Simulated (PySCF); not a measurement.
**Calculated NMR data**

[PySCF 2.14: J: B3LYP/pcJ-1 (spin–dipole term left out of most H,H and C,H couplings); shielding tensors at PBE0/pcSseg-1 (GIAO); geometry from GFN2-xTB; no relativistic terms; averaged over atoms made equivalent by symmetry, fast rotation or ring inversion; in vacuum; one computed conformer]

δ = σ(ref) − σ, references computed at the same level: TMS for 1H (σref 31.72), 13C (σref 186.93). Multiplet labels drop J under 1 Hz and among equivalent protons, and merge close values. Unscaled 3J(H,H) run several per cent high. Splittings of carbon signals by F and P are missing where no couplings were computed. Where no couplings were computed, multiplicities follow the n + 1 count of equivalent neighbours, and m marks all less simple cases (inequivalent or close neighbours, rings, F or P nearby). Shifts are as computed. Against solution values, carbons near 30 ppm lie about +3 ppm off and those near 130 ppm about +5 ppm; carbons on Cl a further +6 ppm (rms about the fit 2.1 ppm; single classes can miss by 10 ppm). Of 1328 compounds with measured shifts, 309 miss one by over three times the rms of a fit or turn the order of signals round; such compounds aren't used in these exercises. Signals without a measured value on file couldn't be tested in this way; 1H shifts scatter by 0.2 ppm about their fit, and single ones miss by 0.5 ppm. Carbons bonded to Cl come out too deshielded.

**1.** SMILES O=C=C(Cl)C(F)(F)F, C₃ClF₃O. 13C{1H} NMR (computed): δ 205.4, 133.8, 63.4.

**2.** SMILES N#Cc1cnnnc1, C₄H₂N₄. 1H NMR (500 MHz, computed): δ 9.31 (s, 2H). 13C{1H} NMR (computed): δ 153.0, 119.5, 111.2.

Wall-clock times: PBE0/pcSseg-1 NMR shielding (2 runs, 8 to 10 atoms), 14 to 53 s each; B3LYP/pcJ-1 indirect spin-spin coupling (10 atoms), 1.8 min. They ran on one thread of Arm Neoverse V1 (where recorded). This isn't a like-for-like benchmark. Some hosts were shared, so the times are rough.
